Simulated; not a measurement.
Og XVI, 103 electrons, occupied as [Rn] 5f14 6d(3/2: 3, 5/2: 0) (not the ground configuration).

All-electron calculation, Dirac Kohn-Sham, relativistic LDA (MacDonald-Vosko exchange, VWN5 correlation), spin-unpolarised, spherical densities, finite nucleus; Fermi nuclear charge, rms radius 6.14 fm (estimated from 0.836 A^(1/3) + 0.57 fm). Program: a radial shooting solver on a logarithmic mesh with Libxc functionals.

Energy parts (Ry):
| part | energy |
|---|---|
| total | -109120.2183 |
| kinetic | 165510.4160 |
| electron-nucleus | -309618.7243 |
| Hartree | 36098.5533 |
| exchange-correlation | -1110.4632 |

Orbitals (lengths in bohr, moments of r in powers of bohr):
1s1/2: occ. 2; eigenvalue (Ry) -16145.21; <r> 0.008891; <1/r> 213.0
2s1/2: occ. 2; eigenvalue (Ry) -3387.046; <r> 0.03638; <1/r> 58.32
2p1/2: occ. 2; eigenvalue (Ry) -3319.146; <r> 0.02764; <1/r> 59.98
2p3/2: occ. 4; eigenvalue (Ry) -2257.089; <r> 0.04211; <1/r> 30.51
3s1/2: occ. 2; eigenvalue (Ry) -934.4971; <r> 0.09732; <1/r> 20.07
3p1/2: occ. 2; eigenvalue (Ry) -898.0269; <r> 0.08924; <1/r> 20.37
3p3/2: occ. 4; eigenvalue (Ry) -638.2060; <r> 0.1150; <1/r> 12.53
3d3/2: occ. 4; eigenvalue (Ry) -578.1191; <r> 0.09763; <1/r> 12.44
3d5/2: occ. 6; eigenvalue (Ry) -536.6454; <r> 0.1044; <1/r> 11.42
4s1/2: occ. 2; eigenvalue (Ry) -288.2664; <r> 0.2088; <1/r> 8.461
4p1/2: occ. 2; eigenvalue (Ry) -269.5142; <r> 0.2035; <1/r> 8.461
4p3/2: occ. 4; eigenvalue (Ry) -194.0028; <r> 0.2499; <1/r> 5.803
4d3/2: occ. 4; eigenvalue (Ry) -164.2527; <r> 0.2404; <1/r> 5.644
4d5/2: occ. 6; eigenvalue (Ry) -152.7485; <r> 0.2522; <1/r> 5.274
4f5/2: occ. 6; eigenvalue (Ry) -113.6474; <r> 0.2307; <1/r> 5.074
4f7/2: occ. 8; eigenvalue (Ry) -110.1851; <r> 0.2361; <1/r> 4.936
5s1/2: occ. 2; eigenvalue (Ry) -92.94336; <r> 0.4086; <1/r> 3.928
5p1/2: occ. 2; eigenvalue (Ry) -84.16513; <r> 0.4121; <1/r> 3.851
5p3/2: occ. 4; eigenvalue (Ry) -61.47992; <r> 0.4996; <1/r> 2.821
5d3/2: occ. 4; eigenvalue (Ry) -48.52731; <r> 0.5205; <1/r> 2.633
5d5/2: occ. 6; eigenvalue (Ry) -45.41474; <r> 0.5446; <1/r> 2.479
6s1/2: occ. 2; eigenvalue (Ry) -33.72543; <r> 0.7937; <1/r> 1.835
6p1/2: occ. 2; eigenvalue (Ry) -30.18106; <r> 0.8261; <1/r> 1.748
5f5/2: occ. 6; eigenvalue (Ry) -29.72704; <r> 0.5969; <1/r> 2.168
5f7/2: occ. 8; eigenvalue (Ry) -28.98531; <r> 0.6098; <1/r> 2.114
6p3/2: occ. 4; eigenvalue (Ry) -24.21028; <r> 0.9934; <1/r> 1.351
6d3/2: occ. 3; eigenvalue (Ry) -19.45668; <r> 1.102; <1/r> 1.200
6d5/2: occ. 0; eigenvalue (Ry) -18.71710; <r> 1.144; <1/r> 1.147

The highest occupied level is 6d3/2 at -264.72 eV. Summed over all electrons, <r^2> = 24.63 bohr^2, which gives a Langevin (diamagnetic) susceptibility term of -19.5 x 10^-6 cm^3/mol. The electron density at the nucleus is 5.946e+07 e/bohr^3.

Cost: the run behind this took 0.21 s (wall time) on one thread (processor not recorded).
